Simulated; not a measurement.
The same path of Cl3FH3NTi (9 atoms, charge 0, multiplicity 1) was run 3 times with different band settings. Lost on the way: Ti1–Cl2, F8–H9. Made: Cl2–H9.

Theory: RKS B3LYP-D4/def2-SVP.

Relaxed end points:

```xyz
9
Properties=species:S:1:pos:R:3
Ti -0.014 0.000 -0.009
Cl 0.267 0.001 2.254
N 1.721 0.000 -0.590
H 2.269 -0.844 -0.756
H 2.272 0.843 -0.748
Cl -0.669 1.923 -0.849
Cl -0.669 -1.922 -0.850
F -2.251 -0.003 0.970
H -1.845 0.002 1.823
```

```xyz
9
Properties=species:S:1:pos:R:3
Ti -0.508 -0.059 -0.779
Cl 0.550 0.234 3.146
N 1.231 -0.057 -0.224
H 2.060 -0.128 -0.813
H 1.466 0.030 0.770
Cl -0.857 1.697 -2.057
Cl -0.881 -1.891 -1.936
F -1.450 0.014 0.707
H -0.531 0.159 2.431
```

Common settings: movable images 7; spring 5.0 eV/Å²; start path through a guess of the saddle point; force threshold 0.05 eV/Å; iteration limit 60; end points relaxed.

| run | climbing image | optimiser |
| --- | --- | --- |
| 1 | yes | quadratic models (default) |
| 2 | from the first iteration | lbfgs |
| 3 | from the first iteration | fire |

Q: What does each run give, and how far can it be trusted?

A: Run 1: converged after 32 iterations, highest image 0.332 eV above the first end. A vibrational analysis at the climbing image gives one clearly imaginary mode, 419i cm⁻¹: a first-order saddle point.
Run 2: not converged after 60 iterations, highest image 0.567 eV above the first end. The band didn't meet its force threshold, so its energies are provisional: the largest band force was still 0.07 eV/Å, and over the last iterations the top stayed at 0.57 eV.
Run 3: not converged after 60 iterations, highest image 0.569 eV above the first end. The band didn't meet its force threshold, so its energies are provisional: the largest band force was still 0.06 eV/Å, and over the last iterations the top stayed at 0.57 eV.
The orbitals stay closed-shell, which can raise the energy where a bond breaks towards radicals; this wasn't checked here.

Time and hardware: 6 timed runs behind this (2 unconverged or failed) lasted 34 s to 24 min of wall time each (median 6.7 min), on 4 threads of Arm Neoverse V1. Of these: B3LYP-D4/def2-SVP relaxation (2 runs, 9 atoms), 34 to 76 s each; B3LYP-D4/def2-SVP vibrational analysis, 1.9 min; B3LYP-D4/def2-SVP path search (9 atoms), 12 min. Launch command: `dft run input.yaml --threads 4 --pin off --max-ram 5120MiB --backend cpu --events-out ev --progress --plain --runs-dir out`. This isn't a like-for-like benchmark. The hosts were shared, and the program was a development build.
